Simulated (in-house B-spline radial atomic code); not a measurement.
## Ionising Ac with different functionals

Computed with an all-electron radial atomic-structure program (B-spline basis): scalar-relativistic (spin-free X2C) Hamiltonian, Fermi nucleus of rms radius 5.66974 fm, spin-polarised at highest spin, spherical fractional occupations for the functionals, the average over the highest-spin determinants for Hartree-Fock. The ionisation energy is the difference of two self-consistent energies, [Rn] 6d1 7s2 → [Rn] 7s2, without Breit or QED terms; ε is the level of the shell that loses the electron (its least bound occupied spin orbital). There is no spin-orbit coupling in this Hamiltonian.

Hybrids are left out here: with spherical fractional occupations of an open shell their exact exchange keeps a self-interaction that integer-occupation calculations don't have.

```
           method          rung  ΔSCF (eV)  -ε(6d) (eV)
     Hartree-Fock  Hartree-Fock       4.29         4.83
         LDA VWN5           LDA       5.35         2.53
         LDA PW92           LDA       5.35         2.53
LDA exchange-only           LDA       4.40         1.73
              PBE           GGA       5.22         2.44
           PBEsol           GGA       5.25         2.46
             BLYP           GGA       5.01         2.20
             RPBE           GGA       5.18         2.42
             PW91           GGA          ?            ?
             BP86           GGA          ?            ?
             AM05           GGA       5.19         2.41
             OLYP           GGA       5.00         2.24
             TPSS      meta-GGA       5.17         2.40
             SCAN      meta-GGA       5.26         2.53
           r2SCAN      meta-GGA       5.12         2.42
          revTPSS      meta-GGA       5.16         2.41
```

Question: What does BP86 give?

Answer: ΔSCF 5.35 eV, and -ε(6d) = 2.55 eV.

Question: What does PW91 give?

Answer: ΔSCF 5.26 eV, and -ε(6d) = 2.47 eV.

Question: How do they compare with the NIST value?

Answer: NIST lists 5.380 eV (measured, ground level to ground level). Errors run from -1.09 to -0.03 eV; LDA VWN5 is closest (-0.03 eV), but part of that can be cancellation, since the calculations leave out spin-orbit coupling, Breit-QED terms, multiplet and fine-structure energies. Hartree-Fock also lacks correlation.

Timing: 16 timed runs behind this needed 0.6 to 1.1 s of wall time each (median 0.65 s), on one thread (processor not recorded).
